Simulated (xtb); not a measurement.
H2P, charge +1, singlet, geometry from GFN2-xTB (a state made from the parent by changing its charge). Base run: GFN2-xTB (xtb).

Geometry (Å):
```xyz
3

P      0.0030    -0.0009     0.1136
H     -0.0222     1.0446    -0.8442
H     -0.0226    -1.0316    -0.8600
```
Charge +1, spin multiplicity 1.
All else is at xtb's defaults.
Base energy -2.99138 Eh.

Variants of this job, named by their change:

```
change        ΔE vs base (kJ/mol)  HOMO-LUMO gap (eV)  G_solv (kcal/mol)  SCF cycles
------------  -------------------  ------------------  -----------------  ----------
base                         0.00                1.85                  -           9
alpb = ether               -231.4                1.81             -56.73          10
alpb = cs2                 -199.7                1.84             -47.86          10
file = coord                 0.00                1.85                  -           9
acc = 0.1                    0.00                1.85                  -          11
alpb = dmf                 -244.7                1.80             -60.36          10
etemp = 1000                 0.00                1.85                  -           9
gbsa = chcl3               -258.6                1.82             -62.37          10
acc = 1000                   0.00                1.85                  -           6
etemp = 5000               -18.28                1.96                  -          10
```

ALPB and GBSA are two models with their own fitted parameters for each solvent, which aren't always the measured dielectric constant.
